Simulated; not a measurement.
Input (CCSD(T)/def2-TZVPPD):
A basis named .json is the Basis Set Exchange file of that set.

Input:
```yaml
crystal:
  periodic: [false, false, false]
  atoms:
    - {symbol: Ba, position_ang: [-0.03955420, 0.19697290, 0.22970621]}
    - {symbol: F, position_ang: [-0.13682020, 0.80481059, -1.97499508]}
    - {symbol: F, position_ang: [0.38293525, -2.03041977, 0.54571198]}
basis:
  gaussian:
    orbitals: def2-TZVPPD.json
total_charge: -1
magnetization: {spin_polarized: true, initial_magnetization: 1}
correlation: {method: ccsd_t, electrons: outside_noble_gas}
```

Output:

```
Functional definition: HF
integrals: 0.29 GiB planned
769 factors; integrals over basis functions are off by at most 6.0e-4 eV
mean field: 0.30 GiB planned
mean field evaluation 1: about -6101.0995 eV, gradient 7.6e0 eV
mean field evaluation 2: about -6101.1101 eV, gradient 7.6e0 eV
mean field evaluation 4: about -6101.9230 eV, gradient 1.6e0 eV
mean field evaluation 8: about -6102.0355 eV, gradient 1.2e-1 eV
mean field evaluation 16: about -6102.0363 eV, gradient 2.0e-6 eV
mean field evaluation 32: about -6101.1681 eV, gradient 1.7e-6 eV
mean field evaluation 64: about -6102.0335 eV, gradient 2.1e-1 eV
mean field evaluation 96: about -6100.8320 eV, gradient 3.1e-1 eV
mean field evaluation 128: about -6099.9489 eV, gradient 1.3e0 eV
mean field evaluation 160: about -6101.1554 eV, gradient 5.2e0 eV
mean field evaluation 192: about -6100.8427 eV, gradient 2.1e-3 eV
mean field evaluation 224: about -6099.7003 eV, gradient 3.2e-3 eV
mean field evaluation 256: about -6102.0363 eV, gradient 1.2e-3 eV
mean field evaluation 288: about -6100.5608 eV, gradient 2.4e0 eV
mean field evaluation 320: about -6101.1681 eV, gradient 2.2e-6 eV
mean field -6102.03634748 eV, -224.2456996611 hartree, gradient 1.8e-6 eV, S^2 0.750143; 15 other end points of the search recorded, 0 dependent functions left out
determinant -6102.03634748 eV, -224.2456996611 hartree, with singles and doubles -6117.07822438 eV, -224.7984784415 hartree
determinant -6101.16813149 eV, -224.2137933120 hartree, with singles and doubles -6116.21265346 eV, -224.7666692970 hartree
determinant -6100.84269936 eV, -224.2018339019 hartree, with singles and doubles -6115.89470113 eV, -224.7549847644 hartree
determinant -6100.66647086 eV, -224.1953576237 hartree, with singles and doubles -6115.76265833 eV, -224.7501322809 hartree
determinant -6099.72207118 eV, -224.1606515756 hartree, with singles and doubles -6114.78985929 eV, -224.7143825755 hartree
determinant -6099.70029608 eV, -224.1598513556 hartree, with singles and doubles -6114.77752191 eV, -224.7139291852 hartree
determinant -6099.37043886 eV, -224.1477293265 hartree, with singles and doubles -6114.43092415 eV, -224.7011919523 hartree
determinant -6099.36284897 eV, -224.1474504030 hartree, with singles and doubles -6114.44045526 eV, -224.7015422142 hartree
6 core orbitals not correlated, not the lowest: weight in the atoms' cores, before any rotation towards them, 0.899 or more for the frozen orbitals, at most 0.074 for the correlated occupied ones
reference -6102.03634748 eV, -224.2456996611 hartree; 9, 8 occupied and 105, 106 virtual orbitals, 769 factors
second order -15.31733811 eV of doubles, -0.00000000 eV of singles
coupled cluster: 0.79 GiB planned
cycle   1  -15.05206583 eV  change    -1.4e0 eV  update   3.7e-2
cycle   2  -15.09782336 eV  change   -4.6e-2 eV  update   1.2e-2
cycle   3  -15.09654267 eV  change    1.3e-3 eV  update   7.7e-3
cycle   4  -15.09850697 eV  change   -2.0e-3 eV  update   2.9e-3
cycle   5  -15.09806662 eV  change    4.4e-4 eV  update   1.4e-3
cycle   6  -15.09799430 eV  change    7.2e-5 eV  update   6.8e-4
cycle   7  -15.09838887 eV  change   -3.9e-4 eV  update   3.0e-4
cycle   8  -15.09839795 eV  change   -9.1e-6 eV  update   9.8e-5
cycle   9  -15.09832158 eV  change    7.6e-5 eV  update   4.4e-5
cycle  10  -15.09830748 eV  change    1.4e-5 eV  update   1.6e-5
perturbative correction -0.46229952 eV, -0.0169891940 hartree
Total energy: -6117.59695448 eV, -224.8175414210 hartree
```
